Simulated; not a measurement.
Results of a calculation; reference values are marked as such.
Valence configurations of neutral tennessine (all share [Rn]). Level of theory: scalar-relativistic Kohn-Sham, PBE, spin-polarised, spherical densities, finite nucleus; open shells are filled with parallel spins first (spin-orbit coupling, left out, can overturn this in heavy ions); Fermi nuclear charge, rms radius 6.13 fm (estimated from 0.836 A^(1/3) + 0.57 fm) (a radial shooting solver on a logarithmic mesh with Libxc functionals). Energies are relative to 5f14 6d10 7s2 7p5; eigenvalues in eV for spin up.

valence                E (eV)  moment (Bohr magnetons)    e(5f)    e(6d)   e(7p)    e(7s)
5f14 6d10 7s2 7p5       0.000                        1  -140.18  -31.229  -6.409  -24.737
5f14 6d10 7s1.5 7p5.5   9.297                        1  -141.35  -32.285  -6.746  -25.523
5f14 6d9.5 7s2 7p5.5   12.865                        1  -142.63  -33.070  -6.762  -25.808
5f14 6d10 7s1 7p6      18.688                        1  -142.50  -33.322  -7.077  -26.293
5f14 6d9 7s2 7p6       26.221                        1  -145.07  -34.890  -7.104  -26.854
5f13 6d10 7s2 7p6      139.74                        1  -153.18  -36.151  -7.105  -27.096

A standard periodic table (an extrapolation for this element) lists [Rn] 5f14 6d10 7s2 7p5 as the ground configuration; this level of theory agrees among the configurations tried. The energies are those of spherical high-spin densities, not of single terms.

Cost: 6 timed runs behind this took 0.36 to 0.38 s of wall time each (median 0.37 s), on one thread (processor not recorded).
